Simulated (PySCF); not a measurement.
**Th(CH3)4 at several levels of theory**

Computed with PySCF 2.14.0 (density fitting, no spin-orbit coupling) at the geometry relaxed with TPSS:

```xyz
17
Th(CH3)4 (singlet)
Th    0.0000    0.0000    0.0022
C     1.4655    1.3727    1.4268
H     1.3435    2.4605    1.2287
H     1.2588    1.2249    2.5099
H     2.5438    1.1441    1.2776
C    -1.4655   -1.3727    1.4268
H    -1.3435   -2.4605    1.2287
H    -1.2588   -1.2249    2.5099
H    -2.5438   -1.1441    1.2776
C     1.3707   -1.4696   -1.4194
H     1.2222   -1.2654   -2.5027
H     2.4593   -1.3530   -1.2228
H     1.1362   -2.5462   -1.2664
C    -1.3707    1.4696   -1.4194
H    -1.2222    1.2654   -2.5027
H    -2.4593    1.3530   -1.2228
H    -1.1362    2.5462   -1.2664
```

```tsv
level	basis	state	HOMO (eV)	gap (eV)	charge on Th1 (e)	population of f-type functions on Th1 (core shells left out)	dipole about the centre of mass (D)	largest force component (eV/Å)
TPSS	Th Stuttgart RSC 1997 with ECP60, C def2-SVP, H def2-SVP	singlet	-5.58	3.79	0.84	0.61	0.01	0.01
revPBE	the same	singlet	-5.44	3.56	0.76	0.65	0.01	0.13
M06-L	the same	singlet	-5.65	4.08	1.27	0.53	0.01	0.18
TPSSh	the same	singlet	-6.08	4.74	0.92	0.58	0.01	0.09
TPSS	Th Stuttgart RSC 1997 with ECP60, C def2-TZVP, H def2-TZVP	singlet	-5.66	3.77	1.65	0.38	0.01	0.26
```

Charges are Mulliken's, which hang on the basis. The relaxation used the grid (50, 194), these runs (75, 302) or, all-electron (x2c bases, spin-free X2C Hamiltonian), (99, 590).

Q: What does BP86 with Th Stuttgart RSC 1997 with ECP60, C def2-SVP, H def2-SVP give here?

A: state singlet, HOMO (eV) -5.57, gap (eV) 3.50, charge on Th1 (e) 0.74, population of f-type functions on Th1 (core shells left out) 0.62, dipole about the centre of mass (D) 0.01, largest force component (eV/Å) 0.14. Time: 16 s on 4 threads of Arm Neoverse V1 (shared host), from an already converged density.

In the first row's basis the gap widens with exact exchange: 3.5 to 4.1 eV for BP86, revPBE, TPSS, M06-L (none); 4.7 eV for TPSSh (a fixed share).

No frequency check is given that shows the relaxed geometry to be a minimum. No other spin state of this charge was computed.
